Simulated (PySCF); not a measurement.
The aim was a calculation of I₂In, charge +1, singlet, at a GFN2-xTB geometry (such geometries of metal compounds can be far from the true shape) (core potentials on I, In) with M06L/def2-SV(P) run with PySCF.

The PySCF input:
```python
from pyscf import gto, scf, dft

mol = gto.Mole()
mol.atom = '''
    In    0.000000    0.000000    0.000000
    I    -0.000000   -0.000000   -2.718546
    I     0.000000    0.000000    2.718546
'''
mol.basis = 'def2-sv(p)'
mol.ecp = {'I': 'def2-sv(p)', 'In': 'def2-sv(p)'}
mol.charge = 1
mol.spin = 0
mol.verbose = 4
mol.build()

mf = dft.RKS(mol)
mf.xc = 'm6l'
mf.kernel()
```

Output, abridged:

```
[INPUT] symmetry False subgroup None
[INPUT] Mole.unit = angstrom
[INPUT] Symbol           X                Y                Z      unit          X                Y                Z       unit  Magmom
[INPUT]  1 In     0.000000000000   0.000000000000   0.000000000000 AA    0.000000000000   0.000000000000   0.000000000000 Bohr   0.0
[INPUT]  2 I      0.000000000000   0.000000000000  -2.718546000000 AA    0.000000000000   0.000000000000  -5.137307397032 Bohr   0.0
[INPUT]  3 I      0.000000000000   0.000000000000   2.718546000000 AA    0.000000000000   0.000000000000   5.137307397032 Bohr   0.0

nuclear repulsion = 265.216755529794
number of shells = 30
number of NR pGTOs = 183
number of NR cGTOs = 78
basis = def2-sv(p)
ecp = {'I': 'def2-sv(p)', 'In': 'def2-sv(p)'}

******** <class 'pyscf.dft.rks.RKS'> ********
method = RKS
initial guess = minao
damping factor = 0
level_shift factor = 0
DIIS = <class 'pyscf.scf.diis.CDIIS'>
diis_start_cycle = 1
diis_space = 8
diis_damp = 0
SCF conv_tol = 1e-09
SCF conv_tol_grad = None
SCF max_cycles = 50
direct_scf = True
direct_scf_tol = 1e-13
XC library pyscf.dft.libxc version 7.1.2
    S. Lehtola, C. Steigemann, M. J. T. Oliveira, and M. A. L. Marques,  SoftwareX 7, 1–5 (2018)
XC functionals = m6l
Traceback (most recent call last):
  File "input.py", line 18, in <module>
  File "<string>", line 2, in kernel
  File "site-packages/pyscf/scf/hf.py", line 2089, in scf
  File "site-packages/pyscf/dft/rks.py", line 556, in dump_flags
  File "site-packages/pyscf/dft/rks.py", line 367, in dump_flags
  File "site-packages/pyscf/dft/libxc.py", line 301, in xc_reference
  File "site-packages/pyscf/dft/libxc.py", line 1435, in _get_xc
  File "site-packages/pyscf/dft/libxc.py", line 1426, in _get_system_xc
  File "site-packages/pyscf/dft/libxc.py", line 1279, in __init__
  File "site-packages/pyscf/dft/libxc.py", line 686, in parse_xc
  File "site-packages/pyscf/dft/libxc.py", line 637, in parse_token
KeyError: "LibXCFunctional: name 'M6L' not found."
```

Task: What went wrong, and how is it mended?

Result: The functional is misspelt as m6l. The program stops before any SCF cycle: `KeyError: "LibXCFunctional: name 'M6L' not found."`. Mend: type m06l.
```diff
 mf = dft.RKS(mol)
-mf.xc = 'm6l'
+mf.xc = 'm06l'
 mf.kernel()
```
The mended run converges to -785.83310 Eh.
